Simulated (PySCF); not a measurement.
# Choosing a basis for TDDFT

C3H6BrFSi.
SMILES: `C=CC[Si@@H](F)Br`

TDDFT with PBE0 (PySCF), vertical singlets, core orbitals frozen in the response, spherical d and f functions. Isolated species at its PBE0-D3(BJ)/def2-SVP geometry (one conformer only). The PBE0/6-31G* calculation is non-relativistic and has no spin–orbit coupling, an omission that weighs most on bromine.

```
      basis  functions  diffuse  S1 (eV)  S2 (eV)  S3 (eV)  S4 (eV)  S5 (eV)  LUMO (eV)  α (au)
     6-31G*        118       no     6.70     7.06     7.47     7.66     7.73       0.05    66.3
   def2-SVP        136       no     6.76     7.25     7.43     7.61     7.70      -0.14    68.0
  def2-SVPD        196      yes     6.43     6.81     7.06     7.14     7.26      -0.42    83.4
aug-cc-pVDZ        209      yes     6.32     6.49     6.66     6.85     7.03      -0.46    84.3
  def2-TZVP        245       no     6.47     6.98     7.14     7.31     7.47      -0.36    78.8
```

Q: How much do these states and the polarisability depend on the basis?

A: States are compared by their number. Against the largest diffuse basis here (aug-cc-pVDZ, itself not a converged limit), sets without diffuse functions differ by up to 0.45 eV in S1 and 0.70 eV in S5; the smaller diffuse sets differ by up to 0.12 and 0.23 eV. State by state, the largest deviation of a set without diffuse functions is S1 0.45, S2 0.76, S3 0.81, S4 0.81, S5 0.70 eV. The same number needn't mean the same state in each row. Against aug-cc-pVDZ the polarisability deviates by -21% in 6-31G*, -19% in def2-SVP, -1% in def2-SVPD, -6% in def2-TZVP.

Wall time of the runs with 12 atoms in the input: TDDFT PBE0/6-31G*, 12 s; TDDFT PBE0/def2-SVP, 15 s; TDDFT PBE0/aug-cc-pVDZ, 31 s; TDDFT PBE0/def2-TZVP, 38 s; TDDFT PBE0/def2-SVPD, 81 s. They ran on one thread of Arm Neoverse V2. The times give a sense of scale, and aren't a controlled comparison. The hosts were shared with other jobs.
